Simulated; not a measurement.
Reaction (formal exchange of groups at the Si–O bond): `BO[SiH2]S` + `BOCF` → `FCOB[SiH2]S` + `BO`

Computed with an electronic-structure code on PBE0-D4/def2-TZVP structures; ΔE is electronic, products minus reactants. CCSD(T)/CBS is the MP2 limit (def2-TZVPP, def2-QZVPP) plus CCSD(T) − MP2 in def2-TZVPP, frozen cores. This one scheme is used for every species. Functionals use def2-TZVPP. B3LYP here is the variant with VWN-RPA as its local correlation; programs differ in this. Each species was taken in one conformer, which may not be the lowest.

```csv
level,ΔE (kJ/mol),difference from CCSD(T)/CBS
r2SCAN-D4,108.5,-5.3
PBE0-D4,98.6,-15.2
B3LYP-D4,113.0,-0.8
ωB97X-V,111.7,-2.1
ωB97M-V,115.4,1.6
PBE,90.4,-23.4
PBE0,99.1,-14.7
B3LYP,113.3,-0.5
HF/def2-TZVPP,137.2,23.4
SCS-MP2/def2-TZVPP,122.7,8.9
CCSD(T)/def2-TZVPP,112.4,-1.4
MP2/def2-QZVPP,121.8,8.0
SCS-MP2/def2-QZVPP,124.1,10.3
HF/CBS(def2),139.7,25.9
MP2/CBS(def2),121.7,7.9
CCSD/CBS(def2),117.0,3.2
CCSD(T)/CBS,113.8,0
```

Largest T1 diagnostic among the species: 0.014.

In def2-TZVPP, CCSD(T) changes the Hartree–Fock value by −24.8 kJ/mol (the triples alone add −3.2 kJ/mol) and MP2 changes it by −17.0 kJ/mol. From PBE to PBE0 (25 % exact exchange), in def2-TZVPP and without D4, ΔE moves by +8.7 kJ/mol.

CCSD(T)/CBS has its own doubt, a few kJ/mol and more with outer-core shells, so smaller differences from it don't rank the levels.

Wall times of runs on species here (5 to 12 atoms): PBE0-D4/def2-TZVPP single point (4 runs), 0.65 to 4.5 s each on 2 threads, plus one NVIDIA H100 GPU for one of the runs; PBE0-D4/def2-TZVP vibrational analysis (3 runs), 13 s to 2.5 min each on 2 threads. They ran on various AMD EPYC, Arm Neoverse and Intel Xeon processors (where recorded). Some hosts and some GPUs were shared, so the times are rough. The program was a development build.
